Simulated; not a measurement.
Consider the formal exchange of groups at a Ge–O bond: `[OH][GeH]([F])[SiH3]` + CH₄ → `[CH3][GeH]([F])[SiH3]` + H₂O.

Gas-phase electronic energies from the program, PBE0-D4/def2-TZVP geometries. CCSD(T)/CBS adds triple-zeta CCSD(T) − MP2 to the extrapolated MP2 energy (def2 sets, frozen cores). This one scheme is used for every species. For Ge outer-core shells are correlated without core-valence functions, which leaves a few kJ/mol of doubt a bond. Scalar relativity is left out up to krypton. Each species was taken in one conformer, which may not be the lowest.

```json
{"species": "`[OH][GeH]([F])[SiH3]`", "CCSD(T)/CBS(def2) energy (Eh)": "-2543.22347"}
{"species": "CH₄", "CCSD(T)/CBS(def2) energy (Eh)": "-40.46206"}
{"species": "`[CH3][GeH]([F])[SiH3]`", "CCSD(T)/CBS(def2) energy (Eh)": "-2507.28788"}
{"species": "H₂O", "CCSD(T)/CBS(def2) energy (Eh)": "-76.37941"}
```

Question: Work out ΔE.

Answer: ΔE = (-2507.28788) + (-76.37941) − (-2543.22347) − (-40.46206) = 0.01824 Eh = +11.4 kcal/mol.

Largest T1 diagnostic among the species: 0.013.

From r2SCAN to r2SCAN0 (25 % exact exchange), in def2-TZVPP and without D4, ΔE moves by −0.8 kcal/mol. At CCSD(T), def2-SVP lies +3.8 kcal/mol from the extrapolated value and def2-TZVPP +0.9 kcal/mol. The D4 term adds −0.8 kcal/mol with B3LYP and −0.4 kcal/mol with PBE0; it sums over pairs of atoms, weighted by their polarisabilities, and B3LYP, whose exchange is more repulsive, gets the larger term.

B3LYP here is the variant with VWN-RPA as its local correlation; programs differ in this.

Wall times of runs on species here (3 to 11 atoms): PBE0-D4/def2-TZVPP single point (4 runs), 0.2 to 3.8 s each; CCSD(T)/def2-SVP single point (4 runs), 0.15 to 8 s each; PBE0-D4/def2-TZVP relaxation (4 runs), 0.8 to 45 s each; PBE0-D4/def2-TZVP vibrational analysis (4 runs), 0.8 s to 2.5 min each; CCSD(T)/def2-TZVPP single point (4 runs), 0.3 s to 3.7 min each. They ran on 2 to 4 threads of Arm Neoverse V1 (where recorded). Some hosts were shared, and the program was a development build.
